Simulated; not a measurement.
Reaction (formal exchange of groups at the Si–Si bond): `O=CO[SiH2][SiH3]` + CH₃OH → `O=CO[SiH2]CO` + SiH₄

Computed with an electronic-structure code on PBE0-D4/def2-TZVP structures; ΔE is electronic, products minus reactants. CCSD(T)/CBS is the MP2 limit (def2-TZVPP, def2-QZVPP) plus CCSD(T) − MP2 in def2-TZVPP, frozen cores. This one scheme is used for every species. Each species was taken in one conformer, which may not be the lowest.

`O=CO[SiH2][SiH3]`:

Cartesian coordinates in Å:
```
O -0.028 1.284 1.516
C 1.048 1.423 1.000
O 1.346 1.014 -0.223
Si 0.106 0.250 -1.122
Si -0.937 -1.444 0.112
H 1.907 1.903 1.489
H 0.855 -0.261 -2.295
H -0.848 1.296 -1.567
H -2.149 -0.935 0.798
H 0.028 -1.986 1.105
H -1.328 -2.544 -0.814
```

CH₃OH:

```xyz
6

C    -0.228   -0.269    0.050
O     0.184    1.040   -0.269
H    -1.313   -0.298   -0.059
H     0.018   -0.545    1.083
H     0.202   -1.019   -0.626
H     1.137    1.091   -0.178
```

`O=CO[SiH2]CO`:

```xyz
12

O    -2.152   -0.732    0.389
C    -1.753   -0.288    1.429
O    -0.481   -0.031    1.702
Si    0.716   -0.415    0.552
C     0.436    0.519   -1.055
O     1.667    0.449   -1.760
H    -2.403   -0.038    2.280
H     1.959    0.036    1.213
H     0.724   -1.882    0.349
H     0.143    1.557   -0.841
H    -0.388    0.050   -1.604
H     1.534    0.776   -2.652
```

SiH₄:

Z-matrix (Å, degrees):
```
Si
H 1 1.485
H 1 1.485 2 109.5
H 1 1.485 2 109.5 3 -120.0
H 1 1.485 2 109.5 3 120.0
```

```tsv
species	CCSD(T)/def2-TZVPP energy (Eh)
`O=CO[SiH2][SiH3]`	-770.04681
CH₃OH	-115.55534
`O=CO[SiH2]CO`	-594.16370
SiH₄	-291.43564
```

(1) Work out ΔE.

Largest T1 diagnostic among the species: 0.016.

Results:

(1) ΔE = (-594.16370) + (-291.43564) − (-770.04681) − (-115.55534) = 0.00281 Eh = +7.4 kJ/mol. CCSD(T)/CBS gives +9.0 kJ/mol.

Wall-clock times of runs on species here (5 to 12 atoms): PBE0-D4/def2-TZVPP single point (4 runs), 0.45 to 3.3 s each on 2 to 4 threads; PBE0-D4/def2-TZVP vibrational analysis (3 runs), 9 s to 2.7 min each on 2 to 4 threads; MP2/def2-QZVPP single point (2 runs), 27 to 31 s each on 4 threads; CCSD(T)/def2-TZVPP single point (4 runs), 1 s to 5.6 min each on 2 to 4 threads. They ran on Arm Neoverse V1 or Arm Neoverse V2 (where recorded). Some hosts were shared with other jobs. The program was a development build.
